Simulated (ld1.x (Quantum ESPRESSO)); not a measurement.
Pseudopotential generation for californium: PAW, PBE, scalar-relativistic.

- Element: Cf
- Generator: ld1.x (Quantum ESPRESSO) 7.5
- Type: PAW
- Functional: PBE
- Relativity: scalar-relativistic
- Frozen core: [Xe] 4f14 5d10 5f9
- Valence charge: 11
- Reference configuration: 6s2 6p6 6d0 7s0 7p0 (charge +3)
- Partial waves: 6s (bound): rcut 1.75, rcutus 1.95 bohr; 7s (bound, empty): rcut 1.75, rcutus 1.95 bohr; 6p (bound): rcut 2.25, rcutus 2.50 bohr; 7p (bound, empty): rcut 2.25, rcutus 2.50 bohr; 6d (bound, empty): rcut 2.35, rcutus 2.80 bohr; 6d channel at 2.1 Ry: rcut 2.35, rcutus 2.80 bohr
- Local potential: all-electron potential smoothed inside 2.15 bohr (lloc = -1)
- Core correction: a·sin(br)/r model core, default radius (ld1.x builds one for every PAW set, though the input has nlcc=.false.)
- Augmentation charge: PSQ, radius 1.25 bohr

All-electron outer shells of the reference configuration (PBE, scalar-relativistic, ld1.x):

| shell | level (eV) | outermost node (bohr) | outermost maximum (bohr) |
| --- | --- | --- | --- |
| 6s | -84.79 | 0.69 | 1.18 |
| 6p | -51.42 | 0.79 | 1.42 |
| 5f | -32.86 | 0.38 | 0.86 |
| 7s | -23.94 | 1.52 | 2.76 |
| 6d | -23.36 | 0.94 | 1.99 |
| 7p | -16.89 | 1.89 | 3.50 |

Question: Is a potential produced?

Answer: No. ld1.x (Quantum ESPRESSO) 7.5 stopped with "new_paw_hamiltonian: negative rho": the spherical valence density built from the smooth waves and the augmentation charge turned negative at some radius.

Time and hardware: the calculation behind this lasted 0.71 s of wall time on one thread (processor not recorded).
